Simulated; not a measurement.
The germanium ion Ge4+, 28 electrons, occupied as [Ar] 3d10.

Calculated with a radial shooting solver on a logarithmic mesh with Libxc functionals: scalar-relativistic Kohn-Sham, LDA (Slater exchange, Perdew-Wang correlation), spin-polarised, spherical densities, point nucleus.

Energy parts (eV):
total: -56927.124
kinetic: 57939.417
electron-nucleus: -135898.873
Hartree: 23081.458
exchange-correlation: -2049.126

Orbitals (lengths in bohr, moments of r in powers of bohr; r(90%) holds 90 % of the orbital's charge):
1s: occ. 2; eigenvalue (eV) -10991.54; r(90%) 0.0841
2s: occ. 2; eigenvalue (eV) -1418.778; r(90%) 0.325
2p: occ. 6; eigenvalue (eV) -1247.489; r(90%) 0.300
3s: occ. 2; eigenvalue (eV) -217.0262; r(90%) 0.935
3p: occ. 6; eigenvalue (eV) -164.6300; r(90%) 0.994
3d: occ. 10; eigenvalue (eV) -78.3891; r(90%) 1.20
4s: occ. 0; eigenvalue (eV) -52.3331; r(90%) 2.54
4p: occ. 0; eigenvalue (eV) -40.8254; r(90%) 2.90
4d: occ. 0; eigenvalue (eV) -24.8910; r(90%) 3.97
4f: occ. 0; eigenvalue (eV) -14.7562; r(90%) 5.81

The highest occupied level is 3d at -78.389 eV. Summed over all electrons, <r^2> = 10.68 bohr^2, which gives a Langevin (diamagnetic) susceptibility term of -8.46 x 10^-6 cm^3/mol. The density falls to 0.001 e/bohr^3 at r = 2.35 bohr. For comparison, the ionisation energy in NIST's Atomic Spectra Database is 90.50 eV (measured). In exact Kohn-Sham theory the highest level is minus the ionisation energy, but local and semilocal functionals leave it too shallow, through self-interaction and a potential that decays too fast; potentials with the right tail come closer.

Run time: the run behind this took 0.26 s of wall time on one thread (processor not recorded).
